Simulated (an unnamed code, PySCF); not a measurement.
Molecule: C$_{2}$Si (charge 0, singlet). SMILES: [C][C][Si]
Geometry: linear Si–C–C (C∞v), optimised at B3LYP-D3(BJ)/def2-TZVP (unnamed code). All values are for this linear form, not for the T-shaped ring that is the molecule's ground-state structure.

Property: vertical ionisation energy (to the doublet state of charge +1; each state is the SCF solution reached for its spin; the UHF <S^2> is 1.56 for the doublet (pure: 0.75); for the doublet T1 is 0.086; for the singlet the Hartree-Fock reference is unstable and T1 is 0.020), in eV. Frozen core in correlated methods unless marked; unrestricted references for open shells; no spin-orbit coupling. Non-relativistic. 

```csv
level,program,vertical ionisation energy (eV)
SVWN5/def2-TZVPD,unnamed code,9.88
PBE/def2-TZVPD,unnamed code,9.70
r2SCAN/def2-TZVPD,unnamed code,9.67
B3LYP/def2-TZVPD,unnamed code,9.89
PBE0/def2-TZVPD,unnamed code,9.76
BHLYP/def2-TZVPD,unnamed code,9.74
CAM-B3LYP/def2-TZVPD,unnamed code,9.89
wB97M-V/def2-TZVPD,unnamed code,9.90
wB97X-V/def2-TZVPD,unnamed code,9.90
CCSD/aug-cc-pV(D+d)Z,unnamed code,9.45
CCSD/aug-cc-pV(T+d)Z,unnamed code,9.59
CCSD(T)/aug-cc-pV(D+d)Z,unnamed code,9.63
CCSD(T)/aug-cc-pV(T+d)Z,unnamed code,9.78
```

For comparison, minus the highest occupied orbital energy (PySCF): 9.05 eV at M06-2X/def2-TZVPD, 6.53 eV at M06-L/def2-TZVPD, 7.95 eV at PW6B95/def2-TZVPD.
